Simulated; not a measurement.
Gas-phase electronic energies from the program, PBE0-D4/def2-TZVP geometries. CCSD(T)/CBS adds triple-zeta CCSD(T) − MP2 to the extrapolated MP2 energy (def2 sets, frozen cores). Functionals use def2-TZVPP. B3LYP here is the variant with VWN-RPA as its local correlation; programs differ in this. One conformer a species, not always the lowest.

Reaction (ligand exchange at a B–C bond): `B[C@H]1C[Si@H]1Cl` + `C=C(O)[SiH3]` → `BOC(=C)[SiH3]` + `Cl[SiH]1CC1`

```json
{"level": "PBE-D4", "ΔE (kJ/mol)": "-79.7", "difference from CCSD(T)/CBS": "10.2"}
{"level": "r2SCAN-D4", "ΔE (kJ/mol)": "-84.3", "difference from CCSD(T)/CBS": "5.6"}
{"level": "PBE0-D4", "ΔE (kJ/mol)": "-83.1", "difference from CCSD(T)/CBS": "6.8"}
{"level": "B3LYP-D4", "ΔE (kJ/mol)": "-93.6", "difference from CCSD(T)/CBS": "-3.7"}
{"level": "ωB97X-V", "ΔE (kJ/mol)": "-92.7", "difference from CCSD(T)/CBS": "-2.8"}
{"level": "ωB97M-V", "ΔE (kJ/mol)": "-90.2", "difference from CCSD(T)/CBS": "-0.3"}
{"level": "B2PLYP", "ΔE (kJ/mol)": "-94.4", "difference from CCSD(T)/CBS": "-4.5"}
{"level": "PBE", "ΔE (kJ/mol)": "-80.7", "difference from CCSD(T)/CBS": "9.2"}
{"level": "r2SCAN", "ΔE (kJ/mol)": "-84.5", "difference from CCSD(T)/CBS": "5.4"}
{"level": "PBE0", "ΔE (kJ/mol)": "-83.9", "difference from CCSD(T)/CBS": "6.0"}
{"level": "B3LYP", "ΔE (kJ/mol)": "-95.3", "difference from CCSD(T)/CBS": "-5.4"}
{"level": "HF/def2-TZVPP", "ΔE (kJ/mol)": "-109.0", "difference from CCSD(T)/CBS": "-19.1"}
{"level": "MP2/def2-TZVPP", "ΔE (kJ/mol)": "-88.1", "difference from CCSD(T)/CBS": "1.8"}
{"level": "SCS-MP2/def2-TZVPP", "ΔE (kJ/mol)": "-93.8", "difference from CCSD(T)/CBS": "-3.9"}
{"level": "CCSD/def2-TZVPP", "ΔE (kJ/mol)": "-95.2", "difference from CCSD(T)/CBS": "-5.3"}
{"level": "CCSD(T)/def2-TZVPP", "ΔE (kJ/mol)": "-92.3", "difference from CCSD(T)/CBS": "-2.4"}
{"level": "HF/def2-QZVPP", "ΔE (kJ/mol)": "-109.2", "difference from CCSD(T)/CBS": "-19.3"}
{"level": "MP2/def2-QZVPP", "ΔE (kJ/mol)": "-86.8", "difference from CCSD(T)/CBS": "3.1"}
{"level": "SCS-MP2/def2-QZVPP", "ΔE (kJ/mol)": "-92.7", "difference from CCSD(T)/CBS": "-2.8"}
{"level": "HF/CBS(def2)", "ΔE (kJ/mol)": "-109.2", "difference from CCSD(T)/CBS": "-19.3"}
{"level": "MP2/CBS(def2)", "ΔE (kJ/mol)": "-85.7", "difference from CCSD(T)/CBS": "4.2"}
{"level": "CCSD/CBS(def2)", "ΔE (kJ/mol)": "-92.8", "difference from CCSD(T)/CBS": "-2.9"}
{"level": "CCSD(T)/CBS", "ΔE (kJ/mol)": "-89.9", "difference from CCSD(T)/CBS": "0"}
```

Largest T1 diagnostic among the species: 0.014.

In def2-TZVPP, CCSD(T) changes the Hartree–Fock value by +16.7 kJ/mol (the triples alone add +2.9 kJ/mol) and MP2 changes it by +20.8 kJ/mol. From PBE to PBE0 (25 % exact exchange), in def2-TZVPP and without D4, ΔE moves by −3.2 kJ/mol.

CCSD(T)/CBS has its own doubt, a few kJ/mol and more with outer-core shells, so smaller differences from it don't rank the levels.

Wall times of runs on species here (9 to 12 atoms): PBE-D4/def2-TZVPP single point (4 runs), 2.3 to 3.6 s each; B3LYP-D4/def2-TZVPP single point (4 runs), 4.5 to 6.5 s each; wB97X-V/def2-TZVPP single point (4 runs), 6.5 to 11 s each; wB97M-V/def2-TZVPP single point (4 runs), 9 to 16 s each; PBE0-D4/def2-TZVP relaxation (4 runs), 23 to 52 s each; PBE0-D4/def2-TZVP vibrational analysis (3 runs), 80 s to 2.7 min each. They ran on 2 to 4 threads of various AMD EPYC and Arm Neoverse processors (where recorded). Some hosts were shared, and the program was a development build.
